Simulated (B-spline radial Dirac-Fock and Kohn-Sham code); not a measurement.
**Form factor and incoherent scattering function of Cm⁷⁺**

System: the Cm⁷⁺ ion in the configuration [Xe] 4f14 5d10 5f5 6s2 6p4.

The run's input, task.json:

```json
{"items": [{
  "Z": 96,
  "q": 7,
  "cfg": [[1, 0, 2], [2, 0, 2], [2, 1, 6], [3, 0, 2], [3, 1, 6], [3, 2, 10], [4, 0, 2], [4, 1, 6], [4, 2, 10], [4, 3, 14], [5, 0, 2], [5, 1, 6], [5, 2, 10], [5, 3, 5], [6, 0, 2], [6, 1, 4]],
  "A": 247,
  "rrms": 5.8153,
  "do": ["scatter"],
  "s": [0.0, 0.05, 0.1, 0.15, 0.2, 0.25, 0.3, 0.35, 0.4, 0.45, 0.5, 0.6, 0.7, 0.8, 0.9, 1.0, 1.1, 1.2, 1.4, 1.6, 1.8, 2.0, 2.5, 3.0, 3.5, 4.0, 5.0, 6.0],
  "pz": [0, 0.1, 0.13, 0.18, 0.23, 0.31, 0.41, 0.55, 0.73, 0.96, 1.3, 1.7, 2.3, 3.0, 4.0, 5.3, 7.0, 9.3, 12.0, 16.0, 22.0],
  "hv_scatter": [1000, 5000, 17479.3, 20000, 30000, 50000, 200000, 1000000]
}]}
```

Run with: `python xray_run.py task.json out`

Model: relativistic Hartree-Fock (Dirac-Fock) wave functions, averaged over the configuration. Program: a radial atomic solver. f₀ is the Fourier transform of the spherical electron density, S the Waller-Hartree incoherent function, and s = sin θ/λ.

```
s (Å⁻¹)      f₀       S
      0  89.000   0.000
   0.05  88.346   0.655
    0.1  86.465   2.434
   0.15  83.583   4.902
    0.2  80.009   7.614
   0.25  76.066  10.287
    0.3  72.034  12.812
   0.35  68.116  15.177
    0.4  64.432  17.397
   0.45  61.032  19.490
    0.5  57.921  21.479
    0.6  52.475  25.230
    0.7  47.863  28.755
    0.8  43.896  32.066
    0.9  40.447  35.161
      1  37.419  38.039
    1.1  34.729  40.688
    1.2  32.306  43.087
    1.4  28.055  47.161
    1.6  24.437  50.504
    1.8  21.410  53.417
      2  18.971  56.071
    2.5  15.050  61.932
      3  12.879  66.733
    3.5  11.173  70.414
      4   9.557  73.174
      5   6.948  77.048
      6   5.478  79.727
```

f₀ starts at the number of electrons, 89, and has fallen to half at s ≈ 0.78 Å⁻¹. The sum of ⟨r²⟩ over the electrons is 35.90 bohr².

Values without a named source are computed, but for edge energies of neutral atoms, which are taken from tables.
